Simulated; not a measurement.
Trial structure: [SiH5]−, start shape: pentagonal planar.

```xyz
6

Si     0.0000     0.0000     0.0000
H      1.3956     0.0000     0.0000
H      0.4313     1.3273     0.0000
H     -1.1291     0.8203     0.0000
H     -1.1291    -0.8203     0.0000
H      0.4313    -1.3273     0.0000
```
Charge -1, spin multiplicity 1.

Q: Where does a relaxation with frozen-core MP2/def2-TZVPD, restricted take it?

A: After 10 energy evaluations the energy has fallen by 209.8 kcal/mol and the intended bonds are there, in a shape that is square pyramidal. The end point (C4v): first-order saddle, 426i cm⁻¹. The lowest imaginary mode moves mainly H4, H5, H6, H3.
Pushed off the saddle, the structure relaxes by a further 2.60 kcal/mol and now the bonds are those of the previous point, in a shape that is trigonal bipyramidal (now against before: H–Si 1.52/1.61 against 1.51/1.57 Å; sorted bond angles differing by up to 37°). The end point (D3h): minimum.

Final geometry:
```xyz
6

Si     0.0000     0.0000     0.0000
H      0.9211     0.0000    -1.2123
H      0.9078     1.1402     0.6899
H     -1.2029     0.9324     0.0420
H     -0.9079    -1.1401    -0.6897
H      0.2819    -0.9324     1.1701
```

At the first point: The run left the plane of its flat start without a push: numerical noise or an electronic solution of lower symmetry broke it. Bonds are judged by distance (1.2 times the sum of covalent radii, 1.32 for bridging hydrogen, 1.5 where pieces are held stiffly; atoms across a flat four-ring of two O, N, S or halogen bridges, and doubly bridged s-block atoms, are not joined).
